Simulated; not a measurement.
Charge is removed step by step from the 7s level of neutral hassium, starting from [Rn] 5f14 6d6 7s2. All-electron calculation, non-relativistic Kohn-Sham, PBE, spin-unpolarised, spherical densities, point nucleus; relativity is left out, which matters for an element this heavy. Program: a radial shooting solver on a logarithmic mesh with Libxc functionals.

removed (e),E - E(0) (eV),eigenvalue (eV),E minus straight line (eV)
0,0.000,-4.562,0.000
0.1,0.484,-5.110,-0.258
0.2,1.022,-5.667,-0.460
0.3,1.617,-6.232,-0.606
0.4,2.269,-6.804,-0.696
0.5,2.978,-7.383,-0.728
0.6,3.746,-7.969,-0.701
0.7,4.572,-8.562,-0.616
0.8,5.458,-9.161,-0.471
0.9,6.404,-9.766,-0.266
1,7.412,-10.377,0.000

Removing the whole electron costs 7.412 eV by Delta-SCF, against 4.562 eV from minus the eigenvalue at the starting occupation. Slater's transition state (half an electron removed) gives 7.383 eV. Integrating minus the eigenvalue over the occupation (Janak's theorem) gives 7.412 eV. The mean slope of the eigenvalue, de/dn, is 5.82 eV per electron.

Run times: 11 timed runs behind this took 0.21 to 0.22 s of wall time each (median 0.22 s), on one thread (processor not recorded).
